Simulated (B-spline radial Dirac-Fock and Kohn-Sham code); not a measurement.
**Magnetic form factor of the 4d shell of Bk⁵⁴⁺**

System: berkelium as Bk⁵⁴⁺, [Kr] 4d7.

Input file task.json (cfg lists n, l and occupation; rrms is the nuclear radius in fm):

```json
{"items": [{
  "Z": 97,
  "q": 54,
  "cfg": [[1, 0, 2], [2, 0, 2], [2, 1, 6], [3, 0, 2], [3, 1, 6], [3, 2, 10], [4, 0, 2], [4, 1, 6], [4, 2, 7]],
  "A": 247,
  "rrms": 5.8153,
  "do": ["scatter"],
  "s": [0.0, 0.07, 0.09, 0.12, 0.15, 0.18, 0.23, 0.28, 0.35, 0.44, 0.54, 0.68, 0.85, 1.05, 1.31, 1.64, 2.04, 2.55, 3.17, 3.96, 4.93, 6.15, 7.67],
  "pz": [0, 0.1, 0.2, 0.3, 0.4, 0.5, 0.6, 0.8, 1.0, 1.2, 1.4, 1.6, 1.8, 2.0, 2.5, 3.0, 4.0, 5.0, 7.0, 10.0, 15.0, 20.0, 30.0, 40.0, 60.0, 100.0],
  "hv_scatter": [1000, 8047.8, 10000, 17479.3, 20000, 50000, 200000, 500000]
}]}
```

Command: `python xray_run.py task.json out`

Level of theory: Dirac-Fock orbitals of the configuration average with a finite nucleus; a radial atomic solver. ⟨j_K⟩ is the integral of the 4d radial density with the spherical Bessel function j_K(4πsr), s = sin θ/λ.

| s (Å⁻¹) | ⟨j0⟩ | ⟨j2⟩ | ⟨j4⟩ |
| --- | --- | --- | --- |
| 0 | 1.0000 | 0.0000 | 0.0000 |
| 0.07 | 0.9965 | 0.0014 | 0.0000 |
| 0.09 | 0.9943 | 0.0023 | 0.0000 |
| 0.12 | 0.9898 | 0.0041 | 0.0000 |
| 0.15 | 0.9841 | 0.0063 | 0.0000 |
| 0.18 | 0.9772 | 0.0091 | 0.0000 |
| 0.23 | 0.9630 | 0.0147 | 0.0001 |
| 0.28 | 0.9456 | 0.0215 | 0.0002 |
| 0.35 | 0.9162 | 0.0330 | 0.0004 |
| 0.44 | 0.8704 | 0.0505 | 0.0010 |
| 0.54 | 0.8105 | 0.0728 | 0.0021 |
| 0.68 | 0.7147 | 0.1071 | 0.0051 |
| 0.85 | 0.5873 | 0.1491 | 0.0113 |
| 1.05 | 0.4359 | 0.1922 | 0.0229 |
| 1.31 | 0.2596 | 0.2280 | 0.0445 |

Radial moments of the shell: ⟨r²⟩ = 0.09646, ⟨r⁴⟩ = 0.01359, ⟨r⁶⟩ = 0.002511 in powers of bohr.

Values without a named source are computed, but for edge energies of neutral atoms, which are taken from tables.
